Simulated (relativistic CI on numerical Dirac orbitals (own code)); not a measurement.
Line list: Electric-dipole lines, Bk13+

Calculated at this level of theory: Dirac-Coulomb-Breit CI, orbitals from a KLI potential per configuration, a model potential for QED, unscaled Slater integrals (own radial code, finite nucleus).

Configuration list (outside the closed core [Xe] 4f14 5d10): 5f2 6s2 6p2, 5f 6s2 6p3, 5f3 6s2 6p, 5f2 6s 6p3, 5f2 6s2 6p 6d, 5f4 6s 6p, 5f 6s 6p4, 5f3 6s 6p2, 5f3 6s2 6d, 6s2 6p3 6d, 5f 6s2 6p2 6d, 5f2 6s2 6p 6f, 5f3 6s2 7s, 6s2 6p3 7s, 5f 6s2 6p2 5g, 5f3 6p3, 5f2 6s2 6p 7s, 5f 6s2 6p2 7s, 6s2 6p3 5g, 6s2 6p3 6g, 6s2 6p4, 6s 6p5, 5f4 6s2, 5f5 6s, 5f2 6p4, 5f 6p5, 5f 6p4 6d, 6s2 6p2 6d2, 6s 6p3 6d2, 6s2 6p 6d3, 6s2 6p3 7p, 6s 6p4 7p, 6s2 6p3 6f, 6s 6p4 6f, 6s2 6p2 6d 7s, 6s 6p3 6d 7s, 6s2 6p 6d2 7s, 5f 6s2 6p 7s2, 5f 6s2 6d 7s2, 6s2 6p 6d 7s2, 6s2 6p2 7s2, 6s 6p3 7s2. Double excitations out of closed p, d and f shells are left out; levels of such configurations are missing from the list, as are those of other unlisted configurations, and high levels can miss mixing partners. Some configurations lack a partner that the ground configuration has and come out too high, among them 5f 6s2 6p2 5g, 5f 6s2 6p2 7s.

```tsv
λ vac (nm)	Lower	Upper	A (s⁻¹)	E lower (cm⁻¹)	E upper (cm⁻¹)
46.430	5f3 6s2 6p 5K_6 [15]	5f3 6s 6p2 3G°_5 [375]	6.78e+08	82089	297468
47.627	5f3 6s2 6p 5K_5 [13]	5f3 6s 6p2 5I°_5 [307]	1.12e+09	65385	275351
48.869	5f3 6s2 6p 5K_6 [15]	5f3 6s 6p2 5I°_6 [336]	1.40e+09	82089	286717
49.203	5f3 6s2 6p 5K_7 [20]	5f3 6s 6p2 5I°_7 [374]	1.48e+09	94021	297262
49.258	5f3 6s2 6p 3H_4 [23]	5f3 6s 6p2 5G°_4 [384]	1.02e+09	96554	299567
49.390	5f3 6s2 6p 5G_2 [17]	5f3 6s 6p2 5F°_2 [342]	1.17e+09	86876	289346
49.452	5f3 6s2 6p 5K_5 [13]	5f3 6s 6p2 5I°_4 [291]	2.59e+09	65385	267601
49.678	5f3 6s2 6p 5G_3 [21]	5f3 6s 6p2 5F°_3 [371]	1.35e+09	95115	296410
49.772	5f3 6s2 6p 3H_4 [23]	5f3 6s 6p2 3G°_5 [375]	8.90e+08	96554	297468
49.857	5f3 6s2 6p 3H_5 [25]	5f3 6s 6p2 5G°_4 [384]	9.81e+08	98993	299567
49.982	5f3 6s2 6p 5I_5 [16]	5f3 6s 6p2 5I°_6 [336]	1.08e+09	86647	286717
50.257	5f3 6s2 6p 5G_2 [17]	5f3 6s 6p2 5F°_1 [332]	2.55e+09	86876	285852
50.303	5f3 6s2 6p 5P_1 [28]	5f3 6s 6p2 7P°_2 [386]	1.36e+09	101438	300234
50.331	5f3 6s2 6p 3D_2 [24]	5f3 6s 6p2 5F°_3 [371]	8.02e+08	97726	296410
50.358	5f3 6s2 6p 5H_3 [22]	5f3 6s 6p2 5G°_2 [365]	1.22e+09	96170	294748
50.702	5f3 6s2 6p 5H_6 [27]	5f3 6s 6p2 5I°_7 [374]	1.74e+09	100029	297262
50.937	5f3 6s2 6p 3D_1 [19]	5f3 6s 6p2 5F°_2 [342]	8.85e+08	93024	289346
51.440	5f3 6s2 6p 3H_4 [14]	5f3 6s 6p2 5I°_5 [307]	1.14e+09	80949	275351
53.270	5f3 6s2 6p 3H_5 [25]	5f3 6s 6p2 5I°_6 [336]	5.08e+08	98993	286717
53.576	5f3 6s2 6p 3H_4 [14]	5f3 6s 6p2 5I°_4 [291]	8.14e+08	80949	267601
```

Terms are leading LS components. Brackets give the number of a level in order of energy, since labels repeat. The list gives strong lines, with weight on those to low levels, without lines whose two gauges differ by over a factor of 2.5, among the lowest 400 of 9040 levels, so that lines to higher ones, which can be the strongest, are missing. Levels whose partners in the same complex of configurations lie outside the list can be far off, and so can their lines. Rates are taken at the computed energies, electric ones in the length gauge.

At this charge transitions that keep the count of f electrons are usually good to a few per cent. Terms inside the open d or f shell come out 10 to 20 % too wide with unscaled integrals. Levels and lines within the n = 5 or 6 shells can be off by up to 10 % or somewhat more, and those that change n by about 2 %, since core polarisation is missing. Levels that differ in their count of f electrons can be misplaced by several ten thousand cm⁻¹, since the correlation energy of f electrons is missing or only estimated; rates across such gaps can be off by orders of magnitude.

LS names give the leading component of a level, which can be under half, so a name can repeat, a term be missing and a line seem to break the LS rules.

Cost: the run behind this needed 12 s on one thread of Arm Neoverse V2. The host was shared, so the time is rough.
